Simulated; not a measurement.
Basis sets compared for GaMe3 (C₃H₉Ga). The state is a singlet with charge 0. Geometry PBE0-D4/def2-SVP. The program on 2 threads of Intel Xeon Platinum 8488C on a shared host; times are rough, and most runs start from earlier orbitals.

Cartesian coordinates in Å:
```
C -0.8888 -1.7436 0.2623
C 1.9267 0.0725 -0.4307
C -1.0398 1.6709 0.1595
Ga -0.0011 -0.0003 -0.0080
H -1.9699 -1.6570 0.4451
H -0.4353 -2.2673 1.1208
H -0.7346 -2.3926 -0.6157
H 2.4675 0.6034 0.3710
H 2.0961 0.6488 -1.3554
H 2.3819 -0.9214 -0.5517
H -0.4456 2.5732 -0.0464
H -1.4554 1.7565 1.1778
H -1.9015 1.6568 -0.5286
```

Binding counts from free atoms (C triplet, Ga doublet, H doublet) in the same basis, without a counterpoise term.

```csv
level,functions,energy (Eh),HOMO (eV),LUMO (eV),binding per atom (eV),wall time
PBE-D4/def2-SVP,119,-2043.7900,-6.11,-1.24,3.73,1.4 s
PBE0-D4/def2-SVP,119,-2043.8618,-7.39,-0.44,3.71,1.7 s
```

**Question.** Estimate the rows for PBE-D4/def2-TZVP (with forces), PBE0-D4/def2-TZVP.

**Answer.** 
```csv
level,functions,energy (Eh),HOMO (eV),LUMO (eV),binding per atom (eV),wall time
PBE-D4/def2-TZVP (with forces),195,-2044.1744,-6.21,-1.32,3.71,3.3 s
PBE0-D4/def2-TZVP,195,-2044.2395,-7.43,-0.50,3.69,3.8 s
```
